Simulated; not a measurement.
Results of a calculation; reference values are marked as such.
All-electron atom: the francium ion Fr3+ in [Hg] 6p4.

Code: a radial shooting solver on a logarithmic mesh with Libxc functionals. Model: Dirac Kohn-Sham, PBE, spin-unpolarised, spherical densities, finite nucleus; open shells fill j = l - 1/2 first; Fermi nuclear charge, rms radius 5.6951 fm.

Energy parts (hartree):
total: -24316.3748
kinetic: 28948.4232
electron-nucleus: -61967.7653
Hartree: 9134.9659
exchange-correlation: -431.9986

Orbitals (lengths in bohr, moments of r in powers of bohr):
| orbital | occ. | eigenvalue (hartree) | <r> | small-component weight |
|---|---|---|---|---|
| 1s1/2 | 2 | -3716.402 | 0.01481 | 1.12e-01 |
| 2s1/2 | 2 | -680.0760 | 0.06149 | 2.61e-02 |
| 2p1/2 | 2 | -655.0353 | 0.05011 | 2.62e-02 |
| 2p3/2 | 4 | -548.1401 | 0.05967 | 2.26e-02 |
| 3s1/2 | 2 | -168.4877 | 0.1599 | 8.87e-03 |
| 3p1/2 | 2 | -157.0257 | 0.1506 | 8.83e-03 |
| 3p3/2 | 4 | -132.7710 | 0.1679 | 7.78e-03 |
| 3d3/2 | 4 | -114.0845 | 0.1453 | 7.67e-03 |
| 3d5/2 | 6 | -109.0294 | 0.1505 | 7.40e-03 |
| 4s1/2 | 2 | -41.51812 | 0.3501 | 3.14e-03 |
| 4p1/2 | 2 | -36.42762 | 0.3495 | 3.04e-03 |
| 4p3/2 | 4 | -30.29187 | 0.3849 | 2.64e-03 |
| 4d3/2 | 4 | -22.03542 | 0.3850 | 2.43e-03 |
| 4d5/2 | 6 | -20.89354 | 0.3959 | 2.33e-03 |
| 4f5/2 | 6 | -10.10118 | 0.3944 | 1.98e-03 |
| 4f7/2 | 8 | -9.82112 | 0.4001 | 1.94e-03 |
| 5s1/2 | 2 | -9.11093 | 0.7507 | 9.32e-04 |
| 5p1/2 | 2 | -7.23909 | 0.7890 | 8.43e-04 |
| 5p3/2 | 4 | -5.92363 | 0.8712 | 7.11e-04 |
| 5d3/2 | 4 | -3.21384 | 1.013 | 5.26e-04 |
| 5d5/2 | 6 | -3.03026 | 1.045 | 4.98e-04 |
| 6s1/2 | 2 | -1.98514 | 1.714 | 2.06e-04 |
| 6p1/2 | 2 | -1.48814 | 1.931 | 1.61e-04 |
| 6p3/2 | 2 | -1.28729 | 2.142 | 1.32e-04 |

The highest occupied level is 6p3/2 at -35.029 eV. For comparison, the ionisation energy in NIST's Atomic Spectra Database is 39 eV (theoretical). In exact Kohn-Sham theory the highest level is minus the ionisation energy, but local and semilocal functionals leave it too shallow, through self-interaction and a potential that decays too fast; potentials with the right tail come closer. Summed over all electrons, <r^2> = 49.53 bohr^2, which gives a Langevin (diamagnetic) susceptibility term of -39.2 x 10^-6 cm^3/mol. The density falls to 0.001 e/bohr^3 at r = 3.74 bohr. The electron density at the nucleus is 4.087e+06 e/bohr^3.

Beside tabulated values, note that spin-unpolarised runs miss the spin-polarisation part of the exchange energy of open shells.

Timing: the calculation behind this took 0.17 s on one thread (processor not recorded).
